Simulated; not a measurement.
Bk3+, configuration [Rn] 5f8. All-electron calculation, non-relativistic Kohn-Sham, PBE, spin-unpolarised, spherical densities, point nucleus; relativity is left out, which matters for an element this heavy. Program: a radial shooting solver on a logarithmic mesh with Libxc functionals.

Normalised radial functions P(r) = r R(r), r in bohr:

```
   r/bohr * 6p (the largest magnitude, 0.901, reaches the edge; | marks zero)
0.0006951                             *
 0.000927                             *
 0.001246                             *
 0.001676                             *
 0.002253                             *
 0.003005                             *
  0.00404                             *
 0.005432                             |*
 0.007303                             |*
  0.00974                             | *
   0.0131                             | *
  0.01761                             |   *
  0.02348                             |    *
  0.03157                             |    *
  0.04245                             |   *
  0.05707                             |*
  0.07612                          *  |
   0.1023                      *      |
   0.1376                        *    |
    0.185                             |  *
   0.2467                             |        *
   0.3317                             |     *
    0.446                      *      |
   0.5996               *             |
   0.7997                         *   |
    1.075                             |               *
    1.446                             |                          *
    1.928                             |                       *
    2.592                             |            *
    3.485                             |   *
    4.686                             |*
```

6p: eigenvalue -47.353 eV, 4 radial nodes at r = 0.0620, 0.170, 0.382, 0.849 bohr, <r> = 1.72 bohr, 90 % of the charge inside 2.46 bohr.

Time and hardware: the calculation behind this took 0.13 s of wall time on one thread (processor not recorded).
